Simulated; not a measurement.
C8H18MoO4⁻, that is MoO2(OtBu)2 with one electron more. Charge -1, multiplicity 2. Geometry PBE-D4/def2-SVP; atoms count from 1.

Cartesian coordinates in Å:
```
Mo 0.2120 -0.4960 -1.0070
O 1.2255 0.1053 -2.2846
O -0.5413 -2.0287 -1.3398
O -1.0466 0.8534 -0.2906
C -2.2363 1.3132 -0.9009
C -3.2930 0.1902 -0.8829
C -2.7206 2.5092 -0.0585
C -1.9749 1.7703 -2.3507
H -4.2509 0.5087 -1.3484
H -2.9041 -0.6969 -1.4242
H -3.4919 -0.1180 0.1642
H -2.8753 2.1871 0.9912
H -3.6711 2.9334 -0.4480
H -1.9474 3.3044 -0.0586
H -1.5956 0.9225 -2.9582
H -1.1976 2.5611 -2.3642
H -2.8967 2.1652 -2.8298
O 1.0525 -0.3915 0.7856
C 2.1931 -1.0958 1.2347
C 3.4243 -0.7215 0.3850
C 2.4158 -0.6657 2.6976
C 1.9475 -2.6169 1.1686
H 4.3414 -1.2491 0.7253
H 3.2376 -0.9724 -0.6794
H 3.6005 0.3722 0.4407
H 2.5626 0.4324 2.7443
H 3.2996 -1.1661 3.1486
H 1.5177 -0.9129 3.2993
H 1.7386 -2.9217 0.1224
H 1.0560 -2.8797 1.7738
H 2.8186 -3.1957 1.5446
```

In the def2 sets Mo takes a core potential; there is no spin–orbit coupling. No other spin state of charge -1 was run.

Q: Estimate the Mulliken populations of the heavy atoms from the PBE0/def2-SVP orbitals of the program.

A: 
```tsv
atom	charge (e)	spin (α − β)	d electrons
Mo1	0.82	0.95	4.07
O2	-0.52	-0.01	–
O3	-0.52	-0.01	–
O4	-0.54	0.03	–
C5	-0.07	0.00	–
C6	-0.02	0.00	–
C7	0.00	0.00	–
C8	-0.02	0.01	–
O18	-0.54	0.03	–
C19	-0.07	0.00	–
C20	-0.01	0.00	–
C21	0.00	0.00	–
C22	-0.01	0.00	–
```
Mulliken values and Mayer orders depend strongly on the basis.

Q: Where does the spin sit?

A: Summed by element: Mo 0.95, O 0.04, C 0.01, H 0.00, of 1 unpaired in all. Largest on single atoms: Mo1 0.95, O4 0.03, O18 0.03.

Q: And the Mayer bond orders between bonded heavy atoms (over 0.3)?

A: Mo1–O2 2.03 (1.74 Å); Mo1–O3 2.02 (1.74 Å); Mo1–O4 0.89 (1.98 Å); Mo1–O18 0.88 (1.98 Å); O4–C5 0.99 (1.41 Å); C5–C6 1.03 (1.54 Å); C5–C7 1.03 (1.54 Å); C5–C8 1.03 (1.54 Å); O18–C19 1.00 (1.41 Å); C19–C20 1.03 (1.54 Å); C19–C21 1.02 (1.54 Å); C19–C22 1.03 (1.54 Å).
